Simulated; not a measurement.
The multiplicity was assumed; other spin states weren't computed. def2 core potentials replace the inner electrons of Pt.

# [Pt(mnt)2] (charge 0, multiplicity 1)

Level of theory: r2SCAN-D4/def2-SVPD // r2SCAN-D4/def2-SVP.

```yaml
HOMO: -7.46 eV
dipole_moment: 0.001 e·Å
LUMO: -6.40 eV
HOMO–LUMO gap: 1.06 eV
total_energy: -2234.8234 Ha
```

Bonds (Å): Pt1–S5 2.290, Pt1–S7 2.290, Pt1–S13 2.290, Pt1–S15 2.290, N2–C3 1.167, C3–C4 1.421, C4–S5 1.712, C4–C6 1.407, C6–S7 1.712, C6–C8 1.421, C8–N9 1.167, N10–C11 1.167, C11–C12 1.421, C12–S13 1.712, C12–C14 1.407, C14–S15 1.712, C14–C16 1.421, C16–N17 1.167. Angles (°): S5–Pt1–S7 89.0, S5–Pt1–S13 179.9, S5–Pt1–S15 91.0, S7–Pt1–S13 91.0, S7–Pt1–S15 179.9, S13–Pt1–S15 89.0, N2–C3–C4 179.0, C3–C4–S5 117.0, C3–C4–C6 121.3, S5–C4–C6 121.8, Pt1–S5–C4 103.7, C4–C6–S7 121.8, C4–C6–C8 121.2, S7–C6–C8 117.0, Pt1–S7–C6 103.7, C6–C8–N9 179.0, N10–C11–C12 179.0, C11–C12–S13 117.0, C11–C12–C14 121.3, S13–C12–C14 121.8, Pt1–S13–C12 103.7, C12–C14–S15 121.8, C12–C14–C16 121.3, S15–C14–C16 117.0, Pt1–S15–C14 103.7, C14–C16–N17 179.0.
